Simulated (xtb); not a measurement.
O₃Re (SMILES [O]=[Re+](=[O])=[O]), charge +1, singlet, at a GFN2-xTB geometry (such geometries of metal compounds can be far from the true shape) (the multiplicity is a formal guess).

Input for xtb:
```
$ xtb mol.xyz --gfn 1 --chrg 1 --etemp 10000 --json

# file mol.xyz
4

Re     0.09410804    -0.07891784    -0.12125114
O     -1.30913754    -0.85427840     0.30762000
O     -0.42814776     1.44831601    -0.50727999
O      0.85502242     0.14581715     1.33638946
```

What does this run give for the partial charges in atom order, HOMO-LUMO gap?


```yaml
partial_charges_in_atom_order: Re1 1.40, O2 -0.13, O3 -0.13, O4 -0.13
HOMO-LUMO gap: 2.22 eV
```
